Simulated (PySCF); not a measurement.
**Assignment exercise: C10H8F4N2Zr**

Cartesian coordinates in Å; atom numbers follow the order of the lines, from 1:
```xyz
25

Zr   -1.813   -1.859   -0.007
F    -1.495   -1.544    1.893
F    -1.511   -1.547   -1.910
N     0.531   -1.360   -0.014
C     1.410   -2.360   -0.019
C     2.784   -2.137   -0.013
C     3.236   -0.822   -0.001
C     2.311    0.216    0.004
C     0.948   -0.086   -0.002
C    -0.114    0.949    0.002
C     0.155    2.319    0.015
C    -0.908    3.218    0.017
C    -2.211    2.732    0.007
C    -2.399    1.353   -0.004
N    -1.378    0.499   -0.007
H     0.983   -3.368   -0.028
H     3.475   -2.981   -0.017
H     4.306   -0.602    0.004
H     2.653    1.251    0.013
H     1.180    2.687    0.023
H    -0.714    4.293    0.028
H    -3.072    3.402    0.008
H    -3.396    0.901   -0.011
F    -3.705   -1.447   -0.002
F    -1.364   -3.742   -0.009
```

No solvent, a single conformation, fast rotation and ring inversion assumed for equivalent nuclei, scalar relativity only through the core potential. NMR shieldings at KT2/pcSseg-1 (def2-TZVP on Zr)/GIAO; geometry from PBE0-D3(BJ)/def2-SVP; PySCF 2.14.

Shifts are taken against calculated references (same method and geometry level): ¹³C (183.22 ppm), ¹H (31.18 ppm) vs TMS.

**Question.** Assign these signals to the numbered atoms. ¹³C{¹H} NMR (computed): δ 146.0, 145.4, 132.7, 121.3, 115.1.

**Answer.** 
146.0 → C5/C14, carbon bonded to C, N, H
145.4 → C9/C10, carbon bonded to 2 C, N
132.7 → C7/C12, carbon bonded to 2 C, H
121.3 → C6/C13, carbon bonded to 2 C, H
115.1 → C8/C11, carbon bonded to 2 C, H

C5/C14 and C9/C10 lie closer than the usual error of such a calculation, so a measured spectrum could show them in the other order.

**Question.** Assign these signals to the numbered atoms. ¹H NMR (300 MHz, computed): δ 9.10 (m, 2H), 7.80 (m, 2H), 7.70 (m, 2H), 7.21 (m, 2H).

**Answer.** 
9.10 → H16/H23, hydrogen on a carbon bonded to C, N
7.80 → H19/H20, hydrogen on a carbon bonded to 2 C
7.70 → H18/H21, hydrogen on a carbon bonded to 2 C
7.21 → H17/H22, hydrogen on a carbon bonded to 2 C

H19/H20 and H18/H21 lie closer than the usual error of such a calculation, so a measured spectrum could show them in the other order.

Zr is described by an effective core potential, so it has no shielding of its own here; spin–orbit effects on the atoms bonded to it, which can be large, are absent, and the values of these neighbours are rough. Splittings by ¹⁹F in the carbon and heteronuclear signals aren't shown, as no couplings were computed. Shifts are as computed, not scaled to solution data. Of 1313 compounds with measured shifts, 239 miss one by over three times the rms of a fit or turn the order of signals round; such compounds aren't used in these exercises. Multiplicities follow the n + 1 count of equivalent neighbours, as no J values were calculated; m marks all less simple cases, F and P coupling included.

The KT2/pcSseg-1 Zr:def2-TZVP NMR shielding run behind this (25 atoms in its input) took 2.1 min of wall time on 2 threads of Intel Xeon 6975P-C, with a peak memory of 2.8 GiB. The host was shared with other jobs, which can slow a run.
